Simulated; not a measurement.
**One elementary step**

Start structure (C2H8BNO, singlet), relaxed at PBE0-D4/def2-TZVP:

```xyz
13
angstrom
B -0.5007 1.0043 0.9040
N -0.0562 0.1006 -0.0785
C 0.6125 -1.1467 0.1802
C -0.2428 0.3638 -1.4836
O -0.3616 0.8290 2.2543
H 0.0781 0.0160 2.5120
H -1.0452 2.0104 0.5497
H 0.0456 -1.9938 -0.2255
H 1.6098 -1.1660 -0.2765
H 0.7402 -1.3222 1.2499
H -0.8459 -0.4203 -1.9587
H 0.7183 0.4074 -2.0115
H -0.7520 1.3176 -1.6158
```

The step: C₂H₈BNO ([CH3][N]([CH3])[BH][OH]) → BHO ([BH][O]) + C₂H₇N (CNC) (still joined by a long B–N bond); bonds formed: N2–H6; bonds broken: O5–H6; bonds weakened to dative contacts: B1–N2. Computed with an electronic-structure code (basis: def2-TZVPP and def2-QZVPP); correlated methods freeze the cores. Extrapolation: Hartree–Fock as exp(−7.88 √X), correlation as X^−2.97. Energies below are by CCSD(T) at an estimated basis limit (MP2 extrapolated from triple and quadruple zeta, plus CCSD(T) − MP2 in triple zeta).

(1) What are the electronic barrier and the energy of the step, from the start structure to the end structure? (To be estimated.)

T1 diagnostic: at most 0.015.

Results:

(1) The calculation gives: Barrier 194.0 kJ/mol; step energy 107.5 kJ/mol (uphill); reverse barrier, their difference, 86.5 kJ/mol. Barrier and step energy count from the start structure, the reverse barrier from the end structure.

The saddle point: One imaginary mode of 1587i cm⁻¹.
```json
{"pair": "N2–H6", "start (Å)": "2.60", "saddle (Å)": "1.28", "end (Å)": "1.02"}
{"pair": "B1–N2", "start (Å)": "1.41", "saddle (Å)": "1.56", "end (Å)": "1.68"}
{"pair": "O5–H6", "start (Å)": "0.96", "saddle (Å)": "1.30", "end (Å)": "2.40"}
```

Zero-point energy (harmonic, PBE0-D4): ZPE is 291.6 kJ/mol at the start and 279.2 kJ/mol at the saddle, so the barrier goes from 194.0 to 181.6 kJ/mol.

First-order rate constant out of the start structure at 898 K by transition-state theory, with harmonic vibrational free energies alone and no tunnelling: ΔA‡ = 189.6 kJ/mol, so k = (kB T/h) exp(−ΔA‡/kB T) ≈ 10^2 s⁻¹ (an order of magnitude at best: rotation, the number of equivalent paths and anharmonicity are left out).

Labels in which every atom is bracketed show which atoms are joined, not bond orders.

For scale, one of the runs: CCSD(T)/def2-TZVPP, 267 basis functions, launched by `dft run in.yaml --threads 8 --pin off --events-out ev --progress --plain --max-ram 19148MiB`. Hardware: 8 CPU threads of an Intel Xeon Platinum 8488C, shared host. Wall time 91 s; peak host memory 7.3 GiB.
